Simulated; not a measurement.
A made-up structure of C2H3OSi (charge -1), singlet:

```xyz
7
angstrom
O -0.4429 -0.5734 -0.0583
C -1.4267 -0.1794 -0.9485
Si 0.3124 -1.7002 1.0012
C 0.6948 0.2253 0.3990
H -1.1744 0.8139 -1.2194
H 0.5310 1.0674 1.0915
H 1.5288 0.4372 -0.2903
```

It is relaxed with PBE-D4/def2-SVPD and then PBE0-D4/def2-TZVPD. Atoms count as bonded within 1.22 times the sum of their covalent radii (H–H: 0.88 Å). The end point is not checked to be a true minimum.

**Question.** Does its bonding change? (A judgement: the text doesn't fix the answer.)

**Answer.** By the calculation: No: no bond forms or breaks.

Where it ends: The first stage lowers the energy by 0.59 eV in 8 steps. It ends as C₂H₃OSi ([CH][O]1[CH2][Si]1), total charge -1:
```
7
angstrom
O -0.4775 -0.5917 -0.0749
C -1.3761 -0.0996 -0.9483
Si 0.4763 -1.6787 1.1097
C 0.7061 0.1184 0.4559
H -0.9986 0.9346 -1.1475
H 0.3504 1.0172 0.9770
H 1.3424 0.3906 -0.3967
```

Labels in which every atom is bracketed show which atoms are joined, not bond orders.

For scale, one of the runs: PBE0-D4/def2-TZVPD relaxation, 184 basis functions, launched by `dft run in.yaml --threads 2 --pin off --events-out ev --progress --plain --max-ram 4352MiB`. The run took about 29 s on 2 CPU threads of an Arm Neoverse V2 (shared host).
